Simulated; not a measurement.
Q: Valence configurations of the dubnium ion Db+ (all share [Rn]). Method: scalar-relativistic Kohn-Sham, PBE, spin-unpolarised, spherical densities, finite nucleus; Fermi nuclear charge, rms radius 5.96 fm (estimated from 0.836 A^(1/3) + 0.57 fm); computed with a radial shooting solver on a logarithmic mesh with Libxc functionals. Order these by energy: 5f14 6d1.5 7s2 7p0.5; 5f13.5 6d2 7s2 7p0.5; 5f13 6d3 7s2; 5f14 6d3 7s1; 5f13 6d2 7s2 7p1; 5f14 6d1 7s2 7p1; 5f14 6d2 7p2; 5f14 7s2 7p2; 5f14 6d2 7s1 7p1; 5f14 6d2 7s2.

A: From the lowest, in eV above it: 5f14 6d2 7s2 0.000; 5f14 6d1.5 7s2 7p0.5 2.161; 5f14 6d3 7s1 2.860; 5f14 6d1 7s2 7p1 4.643; 5f14 6d2 7s1 7p1 6.879; 5f14 7s2 7p2 10.604; 5f13.5 6d2 7s2 7p0.5 13.848; 5f14 6d2 7p2 14.035; 5f13 6d3 7s2 23.906; 5f13 6d2 7s2 7p1 29.675. NIST lists [Rn] 5f14 6d2 7s2 as the ground configuration; this level of theory agrees among the configurations tried. The energies are those of spherical spin-averaged densities, not of single terms.

Cost: 10 timed runs behind this took 0.18 to 0.2 s of wall time each (median 0.19 s), on one thread (processor not recorded).
